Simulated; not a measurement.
Start from `B[Si](C)(C)C` and change one atom or group to get `C[Si](C)(C)[O][Cu]`.

PBE0-D4/def2-TZVP geometries, multiplicity 1. Each molecule was computed in one conformer, which needn't be the lowest.

Scalar relativity is left out up to krypton.

```json
{"property": "HOMO–LUMO gap (B3LYP/def2-TZVPP) / eV", "`B[Si](C)(C)C`": "5.08"}
{"property": "ideal-gas entropy at 298 K and 1 bar (rigid rotor, harmonic PBE0-D4/def2-TZVP) / J/(mol·K)", "`B[Si](C)(C)C`": "388"}
{"property": "zero-point energy (PBE0-D4/def2-TZVP) / kJ/mol", "`B[Si](C)(C)C`": "341.9"}
{"property": "LUMO energy (ωB97M-V/def2-TZVPP) / eV", "`B[Si](C)(C)C`": "-0.16"}
{"property": "HOMO energy (PBE0/def2-TZVPP) / eV", "`B[Si](C)(C)C`": "-7.54"}
{"property": "HOMO–LUMO gap (PBE/def2-TZVPP) / eV", "`B[Si](C)(C)C`": "3.24"}
```

Q: Give the same properties after the change, and the shifts. (Best estimate.)

A: Computed: 
```tsv
property	`C[Si](C)(C)[O][Cu]`	shift
HOMO–LUMO gap (B3LYP/def2-TZVPP) / eV	3.48	-1.60
ideal-gas entropy at 298 K and 1 bar (rigid rotor, harmonic PBE0-D4/def2-TZVP) / J/(mol·K)	423	35
zero-point energy (PBE0-D4/def2-TZVP) / kJ/mol	300.2	-41.7
LUMO energy (ωB97M-V/def2-TZVPP) / eV	-1.18	-1.02
HOMO energy (PBE0/def2-TZVPP) / eV	-6.81	0.73
HOMO–LUMO gap (PBE/def2-TZVPP) / eV	1.65	-1.59
```

With PBE0 the HOMO rises by 0.73 eV and the LUMO falls by 0.69 eV, so the gap narrows by about 1.42 eV. PBE moves the HOMO by 0.92 eV and ωB97M-V by 0.56 eV. The zero-point energy changes by -41.7 kJ/mol with -3 modes. Modes under 60 cm⁻¹, often nearly free rotors, make the harmonic entropy too high.

B3LYP here is the variant with VWN-RPA as its local correlation; programs differ in this.

Wall-clock times of runs on species here (15 to 16 atoms): PBE0-D4/def2-TZVPP single point (2 runs), 4.7 to 22 s each on 2 to 4 threads, plus one NVIDIA H100 GPU for one of the runs; PBE0-D4/def2-TZVP vibrational analysis (2 runs), 3 to 4.7 min each on 2 to 4 threads, plus one NVIDIA H100 GPU for one of the runs. They ran on AMD EPYC 7R13 or Arm Neoverse V1. The hosts and some GPUs were shared, so the times are rough. The program was a development build.
